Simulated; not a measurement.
## Energy profile

The step: SiH₄S ([SiH3][SH]) + CH₅N ([CH3][NH2]) → CH₇NSi ([CH3][NH][SiH3]) + H₂S; bonds formed: Si1–N7, S2–H6; bonds broken: Si1–S2, H6–N7 (atoms numbered as in the saddle structure below).

| atom | x (Å) | y (Å) | z (Å) |
| --- | --- | --- | --- |
| Si1 | -1.1680 | -0.3190 | -0.7889 |
| S2 | 0.0767 | -2.3719 | 0.9215 |
| H3 | -1.2888 | -1.5243 | -1.6254 |
| H4 | -1.9928 | -0.1547 | 0.4189 |
| H5 | -1.4908 | 0.8508 | -1.6762 |
| H6 | 0.8052 | -0.8682 | 0.1143 |
| N7 | 0.6005 | 0.0892 | -0.4526 |
| C8 | 0.8187 | 1.2629 | 0.4034 |
| H9 | -0.1185 | -1.7617 | 2.1025 |
| H10 | 1.1448 | 0.1498 | -1.3095 |
| H11 | 0.3505 | 2.1518 | -0.0218 |
| H12 | 1.8860 | 1.4396 | 0.5348 |
| H13 | 0.3764 | 1.0557 | 1.3788 |

Electronic energies by CCSD(T) at an estimated basis limit (MP2 extrapolated from triple and quadruple zeta, plus CCSD(T) − MP2 in triple zeta), on PBE0-D4/def2-TZVP structures; CH9NSSi, singlet; no counterpoise correction. Computed with an electronic-structure code (basis: def2-TZVPP and def2-QZVPP); correlated methods freeze the cores. Extrapolation: Hartree–Fock as exp(−7.88 √X), correlation as X^−2.97.

(1) Give the profile in kJ/mol, counted from the separated reactants. (To be estimated.)

T1 diagnostic: at most 0.011.

Results:

(1) By the calculation:
```json
{"point": "separated: SiH4S (linked as [SiH3][SH]; Si1, S2, H3, H4, H5, H9; singlet) + CH5N (linked as [CH3][NH2]; H6, N7, C8, H10, H11, H12, H13; singlet)", "kJ/mol": "0.0"}
{"point": "start structure", "kJ/mol": "-22.6"}
{"point": "saddle", "kJ/mol": "69.1"}
{"point": "end structure", "kJ/mol": "-3.5"}
{"point": "separated: CH7NSi (linked as [CH3][NH][SiH3]; Si1, H3, H4, H5, N7, C8, H10, H11, H12, H13; singlet) + H2S (S2, H6, H9; singlet)", "kJ/mol": "10.2"}
```

For scale, one of the runs: CCSD(T)/def2-TZVPP, 272 basis functions, launched by `dft run in.yaml --threads 8 --pin off --events-out ev --progress --plain --max-ram 19148MiB`. The run took 58 s on 8 CPU threads of an AMD EPYC 7R43 (shared host), with 6.9 GiB of host memory at its peak.
